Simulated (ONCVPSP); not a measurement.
# Plane-wave convergence, ONCV potential for Sc

* Element: scandium
* Generator: ONCVPSP 4.0.1
* Type: optimised norm-conserving Vanderbilt (ONCV)
* Functional: LDA (Perdew-Wang 92)
* Relativity: scalar-relativistic
* Frozen core: [Ar]
* Valence charge: 3
* Reference configuration: 3d1 4s2
* Partial waves: 4s: rc 2.80 bohr, ncon 4, nbas 8, qcut 2.2 1/bohr, 3 projectors, debl 2.4 Ha; p scattering state at 0.27 Ha: rc 2.80 bohr, ncon 5, nbas 8, qcut 2.4 1/bohr, 2 projectors, debl 2.3 Ha; 3d: rc 2.65 bohr, ncon 4, nbas 9, qcut 4.6 1/bohr, 2 projectors, debl 1.5 Ha
* Local potential: polynomial inside 2.40 bohr (lpopt 5, dvloc0 6 Ha)
* Core correction: none

In the p channel the program set the typed energies aside and used 0.050, 2.350 Ha.

Question: For each optimised wave give the share of its norm inside rc, the residual kinetic energy above qcut (Ha) and the cutoffs (Ha) for errors of 10, 1, 0.1 and 0.01 mHa per electron.

Answer:

| wave | norm inside rc | residual KE | 10 mHa | 1 mHa | 0.1 mHa | 0.01 mHa |
| --- | --- | --- | --- | --- | --- | --- |
| 4s | 0.276 | 7.3e-04 | 1.3 | 2.4 | 7.2 | 19.1 |
| s projector 2 | 0.136 | 2.5e-01 | 7.5 | 25.0 | 29.7 | 34.6 |
| s projector 3 | 0.143 | 9.2e-01 | 20.4 | 38.0 | 44.5 | 62.9 |
| p projector 1 | 0.276 | 4.2e-03 | 1.0 | 18.2 | 23.8 | 26.8 |
| p projector 2 | 0.209 | 1.6e-01 | 27.9 | 32.9 | 36.8 | 45.0 |
| 3d | 0.809 | 6.1e-04 | 8.4 | 10.1 | 35.9 | 46.8 |
| d projector 2 | 0.326 | 1.5e-02 | 11.6 | 46.3 | 56.7 | 70.9 |

The occupied waves need 10 Ha and 36 Ha for 1 and 0.1 mHa. The cutoffs count occupied waves only; projector 2 of the d channel, the hardest unoccupied one, needs 46 Ha at the loose tolerance. Its largest configuration-test error is +354 meV.

Run time: the ONCVPSP run behind this took 2.8 s of wall time on one thread (processor not recorded).
